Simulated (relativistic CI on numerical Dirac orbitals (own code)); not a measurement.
Method of calculation: Dirac-Coulomb-Breit CI, orbitals from a KLI potential per configuration, model QED, unscaled Slater integrals (own radial code, finite nucleus).

The strongest absorption lines from the ground level of an ion, among the configurations computed and to levels below about 432 eV (vacuum wavelength in Å, gf): 35.933 (0.53), 36.093 (5.3), 36.196 (1.4), 36.723 (2.1), 39.764 (0.61), 43.646 (0.35), 43.675 (0.47), 44.538 (0.44).

Problem. Which ion is it?
A. Ac50+
B. Tl42+
C. Ac52+
D. Bk58+

Solution. A. Ac50+ has 39 electrons and the ground level 4s2 4p6 4d3 4F_3/2; the strongest line goes to 4s2 4p6 4d2 4f 4G°_5/2. The pattern of lines fixes the number of electrons, and along that sequence the line energies rise steadily with the charge (about as its square where n changes within one kind of shell, about linearly where n is kept but much faster in heavy ions where fine structure, which grows about as Z⁴, sets the gap, and irregularly where shells cross), which fixes Z. Configurations outside the model, such as inner-shell arrays, can give stronger lines. At this charge energies of transitions that change n are usually good to better than 1 %, and those within a shell (Δn = 0) to a few per cent.

LS names give the leading component of a level, which can be under half, so a name can repeat, a term be missing and a line seem to break the LS rules.

Timing: the calculation behind this took 1.8 s on one thread of Intel Xeon Platinum 8375C (Ice Lake). The host was shared, so the time is rough.
